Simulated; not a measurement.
Values are calculated unless marked as measured or tabulated.
Q: Coulomb parameter of the 5f shell of the curium ion Cm3+ in the model configuration [Rn] 5f6 7s1, as a second difference U = [E(n + 0.5) + E(n - 0.5) - 2 E(n)] / (0.5)^2 with all orbitals relaxed. "Bare": the charge of the atom changes with n. "Screened": the 7s shell takes up the change at fixed total charge, which measures U(5f,5f) + U(7s,7s) - 2 U(5f,7s). Level of theory: scalar-relativistic Kohn-Sham, PBE, spin-unpolarised, spherical densities, finite nucleus; Fermi nuclear charge, rms radius 5.8153 fm (a radial shooting solver on a logarithmic mesh with Libxc functionals). Estimate both.

A: U(bare) = 15.338 eV, U(screened by 7s) = 4.497 eV, against the Slater integral F0(5f,5f) = 21.427 eV with frozen orbitals.

Time and hardware: 5 timed runs behind this took 0.14 to 0.15 s of wall time each (median 0.15 s), on one thread (processor not recorded).
